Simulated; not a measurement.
The numbers below are computed, except where a source is named.
Species: the neptunium ion Np3+. Configuration: [Rn] 5f4. Level of theory: scalar-relativistic Kohn-Sham, exchange-only LDA, spin-polarised, spherical densities, point nucleus; open shells are filled with parallel spins first (spin-orbit coupling, left out, can overturn this in heavy ions) (a radial shooting solver on a logarithmic mesh with Libxc functionals).

X-ray form factor f0, the Fourier transform of the density (f0(0) = 90):

sin(theta)/lambda (1/angstrom),f0 (electrons)
0.05,89.061
0.1,86.437
0.15,82.626
0.2,78.220
0.25,73.723
0.3,69.454
0.4,62.029
0.5,55.940
0.6,50.768
0.8,42.330
1,35.879
1.25,29.668
1.5,24.726
2,17.904

Cost: the run behind this took 0.38 s (wall time) on one thread (processor not recorded).
